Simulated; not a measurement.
Reactions of `O[SiH](Cl)C1=CN1`.

Gas-phase electronic energies from the program, PBE0-D4/def2-TZVP geometries. CCSD(T)/CBS adds triple-zeta CCSD(T) − MP2 to the extrapolated MP2 energy (def2 sets, frozen cores). This one scheme is used for every species. DFT in def2-TZVPP. For Ge outer-core shells are correlated without core-valence functions, which leaves a few kJ/mol of doubt a bond. Scalar relativity is left out up to krypton. One conformer a species, not always the lowest.

| reaction | PBE0-D4 (eV) |
| --- | --- |
| `O[SiH](Cl)C1=CN1` + CH₄ → `C[SiH](O)Cl` + `C1=CN1` | 0.37 |
| `O[SiH](Cl)C1=CN1` + NH₃ → `N[SiH](O)Cl` + `C1=CN1` | -0.29 |
| `O[SiH](Cl)C1=CN1` + `[OH][GeH3]` → `O[SiH](Cl)[O][GeH3]` + `C1=CN1` | -0.94 |
| `O[SiH](Cl)C1=CN1` + `O[SiH](O)O` → `O[SiH](O)O[SiH](O)Cl` + `C1=CN1` | -0.94 |

Task: Give the CCSD(T)/CBS values in the same order. (Best estimate.)

Result: Computed: 0.36, -0.33, -1.04, -1.02 eV.

Largest T1 diagnostic: 0.012, for `O[SiH](Cl)C1=CN1`.

Wall times of runs on species here: CCSD(T)/def2-TZVPP single point (10 runs), 0.55 s to 4.1 min each. They ran on 2 to 4 threads of various AMD EPYC, Arm Neoverse and Intel Xeon processors (where recorded), plus one NVIDIA H100 GPU for one of the runs. Some shared hosts and GPUs; development build.
